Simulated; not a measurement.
Calibrating r2SCAN-D4/def2-TZVPP on Al-containing radicals

The atomisation energy (no zero-point term) in kJ/mol of 7 Al-containing radicals: x at r2SCAN-D4/def2-TZVPP, y at CCSD(T)/CBS estimate. Shapes, held fixed at every level: PBE0-D4/def2-TZVP. Flexible molecules stand in one conformer, not always the lowest. Programs: an electronic-structure code.

| molecule | x (kJ/mol) | y (kJ/mol) |
| --- | --- | --- |
| AlH(CH2)(CH3) | 3035 | 3011 |
| C2H5AlCl (SMILES C[CH2][Al][Cl]) | 3198 | 3167 |
| Al(CH2)(CH3)F | 3344 | 3322 |
| C2H6AlS (SMILES [CH3][Al][S]C) | 3465 | 3431 |
| C2H6AlO (SMILES C[O][Al][CH3]) | 3634 | 3610 |
| Al(CH2)(CH3)(OH) | 3673 | ? |
| C3H6Al (SMILES C=[CH][Al][CH3]) | 3716 | 3684 |

Task: Fit y = c + s·x to the known rows and predict y for Al(CH2)(CH3)(OH).

Result: 
1. Means of the 6 rows: x = 3398.67, y = 3370.8.
2. Σ(Δx)² = 335991, Σ(Δx·Δy) = 334085, so the slope is 334085/335991 = 0.99433.
3. Intercept: 3370.8 − (0.99433) × 3398.67 = -8.6. The largest residual of the fit is 5.8.
4. Al(CH2)(CH3)(OH): -8.6 + 0.99433 × 3673 = 3644 kJ/mol.

CCSD(T)/CBS estimate gives 3652 kJ/mol, so the prediction is off by -8 kJ/mol, more than the largest residual. Uncorrected, r2SCAN-D4/def2-TZVPP misses Al(CH2)(CH3)(OH) by +21 kJ/mol, and the other rows by 28 on average. The line overshoots: the miss goes from +21 to -8. Left out in turn, the other rows are missed by 6 kJ/mol on average, so much of the error is systematic among these molecules. Spin contamination: C3H6Al (⟨S²⟩ up to 0.78). Open shells run unrestricted. The CBS estimate extrapolates MP2 from def2-TZVPP and def2-QZVPP and adds CCSD(T) − MP2 in the triple-zeta set, cores frozen.

Run times: 21 timed runs behind this (inputs of 9 to 10 atoms) needed 2.7 s to 15 min of wall time each (median 18 s), on 2 to 4 threads of various AMD EPYC, Arm Neoverse and Intel Xeon processors (where recorded), plus one NVIDIA H100 GPU for 2 of the runs. Some hosts and some GPUs were shared, and the program was a development build.
